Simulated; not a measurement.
Consider the formal exchange of groups at the Se–Al bond: `[Cl][Al]([Cl])[SeH]` + `CS[SiH3]` → `CS[SiH2][SeH]` + `[Cl][AlH][Cl]`.

Program: an electronic-structure code. Geometries: PBE0-D4/def2-TZVP. ΔE: electronic, gas phase. CCSD(T)/CBS is the MP2 limit (def2-TZVPP, def2-QZVPP) plus CCSD(T) − MP2 in def2-TZVPP, frozen cores. This one scheme is used for every species. DFT in def2-TZVPP. B3LYP here is the variant with VWN-RPA as its local correlation; programs differ in this. For Se outer-core shells are correlated without core-valence functions, which leaves a few kJ/mol of doubt a bond. Scalar relativity is left out up to krypton. One conformer a species, not always the lowest.

`[Cl][Al]([Cl])[SeH]`:

Z-matrix (Å, degrees):
```
Al
Cl 1 2.080
Se 1 2.290 2 121.6
Cl 1 2.078 2 119.7 3 180.0
H 3 1.470 1 90.4 2 -0.3
```

`CS[SiH3]`:

Z-matrix (Å, degrees):
```
C
S 1 1.816
H 1 1.090 2 106.8
H 1 1.090 2 111.1 3 118.6
H 1 1.090 2 111.1 3 -118.6
Si 2 2.124 1 99.1 3 -180.0
H 6 1.483 2 106.4 1 179.9
H 6 1.488 2 111.1 1 60.0
H 6 1.488 2 111.1 1 -60.2
```

`CS[SiH2][SeH]`:

Z-matrix (Å, degrees):
```
C
S 1 1.814
H 1 1.089 2 106.8
H 1 1.090 2 111.0 3 118.8
H 1 1.090 2 110.5 3 -118.7
Si 2 2.117 1 100.1 3 172.9
Se 6 2.290 2 111.9 1 -59.5
H 6 1.485 2 112.6 1 59.7
H 6 1.482 2 104.6 1 -179.6
H 7 1.468 6 92.3 2 122.7
```

`[Cl][AlH][Cl]`:

```xyz
4

Cl   -0.289    1.882   -0.650
Al    0.052   -0.095   -0.094
Cl   -0.380   -0.656    1.864
H     0.618   -1.131   -1.120
```

(1) Is it downhill or uphill in electronic energy at CCSD(T)/CBS, and by how much? (An estimate is asked.)

(2) What do these levels give: B3LYP-D4, ωB97X-V, ωB97M-V, r2SCAN, PBE0, B3LYP, HF/def2-TZVPP, SCS-MP2/def2-TZVPP, CCSD(T)/def2-TZVPP, MP2/def2-QZVPP, SCS-MP2/def2-QZVPP, HF/CBS(def2)? (Best estimate.)

Largest T1 diagnostic among the species: 0.010.

## Answers

(1) The calculation gave: Uphill: ΔE = +51.2 kJ/mol.

(2) The calculation gave: B3LYP-D4 49.5, ωB97X-V 49.8, ωB97M-V 49.3, r2SCAN 52.6, PBE0 50.8, B3LYP 52.4, HF/def2-TZVPP 58.3, SCS-MP2/def2-TZVPP 53.7, CCSD(T)/def2-TZVPP 53.5, MP2/def2-QZVPP 51.4, SCS-MP2/def2-QZVPP 52.4, HF/CBS(def2) 57.8 kJ/mol.

In def2-TZVPP, CCSD(T) changes the Hartree–Fock value by −4.8 kJ/mol (the triples alone add −0.9 kJ/mol) and MP2 changes it by −5.4 kJ/mol.

Wall times of runs on species here (4 to 10 atoms): PBE0-D4/def2-TZVPP single point (4 runs), 0.9 to 4.7 s each; B97M-V/def2-TZVPP single point (3 runs), 2.3 to 10 s each; wB97M-V/def2-TZVPP single point (4 runs), 3.4 to 17 s each; PBE0-D4/def2-TZVP relaxation (4 runs), 3.3 to 89 s each; MP2/def2-QZVPP single point (3 runs), 6.5 to 30 s each; CCSD(T)/def2-TZVPP single point (4 runs), 2.4 s to 3.1 min each. They ran on 2 to 4 threads of Arm Neoverse V1 or Arm Neoverse V2 (where recorded). Some hosts were shared, and the program was a development build.
